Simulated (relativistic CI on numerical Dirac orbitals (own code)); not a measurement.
**Th⁵⁶⁺: q coefficients and field-shift factors**

These numbers are calculated, not measured: Dirac-Coulomb-Breit CI, KLI orbitals optimised for each configuration, derivatives by finite differences, unscaled Slater integrals, QED left out (own radial code, finite nucleus).

Configuration list (outside the closed core [Ar] 3d10): 4s²4p⁴, 4s4p⁵, 4s²4p³4d, 4p⁶, 4s²4p²4d², 4s²4p³4f, 4s4p⁴4d, 4s²4p²4f². Levels of other configurations are missing.

With x = (α/α₀)² − 1 an excitation energy changes as ω = ω₀ + qx; K = 2q/ω₀ is the relative enhancement. Terms are leading LS components, so labels can repeat. The field-shift factor is F = δν/δ⟨r²⟩ for the transition from the lowest level.

Lowest level 4s²4p⁴ ³P2.

| Level | ω₀ (cm⁻¹) | q (cm⁻¹) | F (GHz/fm²) |
| --- | --- | --- | --- |
| 4s²4p⁴ ¹S0 | 97163 | 4516 | 2.34 |
| 4s²4p³4d ³D°2 | 1745181 | 100500 | 62.8 |
| 4s²4p³4d ³P°0 | 1779704 | 101600 | 69.7 |
| 4s²4p³4d ³D°1 | 1788161 | 112700 | 26.9 |
| 4s²4p³4d ³F°3 | 1790809 | 104300 | 71.3 |
| 4s²4p⁴ ³P1 | 2166499 | 2.985e+06 | -1250 |
| 4s²4p³4d ³F°4 | 2211965 | 565400 | 100 |
| 4s²4p⁴ ¹D2 | 2213467 | 2.98e+06 | -1250 |
| 4s²4p³4d ³D°2 | 2261815 | 603700 | -24.3 |
| 4s²4p³4d ³D°3 | 2380834 | 587500 | 89.4 |
| 4s²4p³4d ³D°1 | 2422463 | 594300 | 61.7 |
| 4s4p⁵ ³P°2 | 3419123 | 3.25e+06 | -10600 |
| 4s²4p²4d² ³F2 | 3487498 | 226400 | 66.5 |

At this charge energies of transitions that change n are usually good to better than 1 %, and those within a shell (Δn = 0) to a few per cent.

Question: Which transition from the lowest level has the largest |K|?

Answer: 4s²4p⁴ ³P1 at 2166499 cm⁻¹, K = 2.76.
